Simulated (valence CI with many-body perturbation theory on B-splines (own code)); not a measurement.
## Level structure of Fm⁶⁸⁺

Level of theory: relativistic CI+MBPT: four valence electrons over a frozen Dirac-Fock core [Ar] 3d10, radial functions for each j: 11 s, 11 p, 9 d, 7 f, 5 g, 2 h, 1 i, with the one-electron correlation potential Σ1, the two-electron term Σ2, the three-electron term Σ3, Breit, model QED; selected CI, second order for the rest (own B-spline code, finite nucleus).

The last digits are not significant, and no measured levels were compared; by estimate large intervals hold to a few tenths of a per cent, small ones and those within an open d or f shell to about a per cent.

Levels 46 to 71 of 71, with energies above the lowest level, (4s^2 4p1/2^2) J=0. "Leading %" is the weight of the configuration and term that name the level; weights of strongly mixed levels are sums over their largest components and can fall short. In the jj column 3d3/2^4 stands for four electrons in 3d with j = 3/2. Lifetimes count E1, E2, E3, M1 and M2 decay at the calculated energies, and are blank where another channel may lead or the interval is too uncertain; long ones can be off by a factor of two.

| No. | Configuration | Term | J | E (Ry) | Leading % | Leading jj | Lifetime |
| --- | --- | --- | --- | --- | --- | --- | --- |
| 46 | 4s 4p2 4d | 3D | 3 | 104.24 | 27 | 4s 4p1/2 4p3/2 4d3/2 (98 %) | 88.2 fs |
| 47 | 4s 4p2 4d | 3P | 1 | 104.32 | 20 | 4s 4p1/2 4p3/2 4d3/2 (99 %) | 86.3 fs |
| 48 | 4s 4p2 4d | 3D | 2 | 104.46 | 30 | 4s 4p1/2 4p3/2 4d3/2 (95 %) | 69.3 fs |
| 49 | 4s 4p2 4d | 3D | 1 | 104.58 | 39 | 4s 4p1/2 4p3/2 4d3/2 (99 %) | 89.1 fs |
| 50 | 4s 4p2 4d | 3G | 3 | 104.59 | 31 | 4s 4p1/2 4p3/2 4d3/2 (98 %) | 91.3 fs |
| 51 | 4s 4p2 4d | 3D | 1 | 106.04 | 39 | 4s 4p1/2 4p3/2 4d3/2 (97 %) | 45.4 fs |
| 52 | 4s 4p2 4d | 3F | 2 | 106.25 | 32 | 4s 4p1/2 4p3/2 4d3/2 (90 %) | 45.7 fs |
| 53 | 4s 4p2 4d | 3P | 0 | 106.36 | 70 | 4s 4p1/2 4p3/2 4d3/2 (84 %) | 51.1 fs |
| 54 | 4s 4p2 4d | 5D | 4 | 108.68 | 46 | 4s 4p1/2 4p3/2 4d5/2 (99 %) | 20.3 ps |
| 55 | 4s 4p2 4d | 3G | 5 | 109.85 | 63 | 4s 4p1/2 4p3/2 4d5/2 (99 %) | 25.8 ps |
| 56 | 4s 4p2 4d | 3P | 2 | 109.92 | 36 | 4s 4p1/2 4p3/2 4d5/2 (98 %) | 478 fs |
| 57 | 4s 4p2 4d | 3F | 3 | 110.53 | 41 | 4s 4p1/2 4p3/2 4d5/2 (98 %) | 558 fs |
| 58 | 4s 4p2 4d | 3D | 3 | 111.01 | 62 | 4s 4p1/2 4p3/2 4d5/2 (98 %) | 379 fs |
| 59 | 4s2 4d2 | 3F | 2 | 111.04 | 51 | 4s^2 4d3/2^2 (76 %) | 46.6 fs |
| 60 | 4s 4p2 4d | 3P | 1 | 111.12 | 35 | 4s 4p1/2 4p3/2 4d5/2 (97 %) | 620 fs |
| 61 | 4s 4p2 4d | 1G | 4 | 111.30 | 39 | 4s 4p1/2 4p3/2 4d5/2 (96 %) | 543 fs |
| 62 | 4s 4p2 4d | 1D | 2 | 111.47 | 32 | 4s 4p1/2 4p3/2 4d5/2 (78 %) | 122 fs |
| 63 | 4s 4p2 4d | 3D | 3 | 111.79 | 42 | 4s 4p1/2 4p3/2 4d5/2 (98 %) | 113 fs |
| 64 | 4s 4p2 4d | 3F | 4 | 111.99 | 57 | 4s 4p1/2 4p3/2 4d5/2 (94 %) | 171 fs |
| 65 | 4s 4p2 4d | 3D | 1 | 112.12 | 38 | 4s 4p1/2 4p3/2 4d5/2 (96 %) | 237 fs |
| 66 | 4s2 4d2 | 3P | 0 | 112.15 | 57 | 4s^2 4d3/2^2 (89 %) | 37.9 fs |
| 67 | 4s 4p2 4d | 3S | 1 | 112.80 | 29 | 4s 4p1/2 4p3/2 4d5/2 (97 %) | 223 fs |
| 68 | 4s 4p2 4d | 3P | 0 | 112.85 | 49 | 4s 4p1/2 4p3/2 4d5/2 (92 %) | 279 fs |
| 69 | 4s 4p2 4d | 3D | 2 | 112.95 | 40 | 4s 4p1/2 4p3/2 4d5/2 (95 %) | 135 fs |
| 70 | 4s 4p2 4d | 1F | 3 | 113.07 | 45 | 4s 4p1/2 4p3/2 4d5/2 (95 %) | 128 fs |
| 71 | 4s 4p2 4d | 3P | 2 | 113.27 | 43 | 4s 4p1/2 4p3/2 4d5/2 (95 %) | 103 fs |

The calculation behind this took 3.5 min of wall time on one thread of Arm Neoverse V1. The host was shared with other jobs.
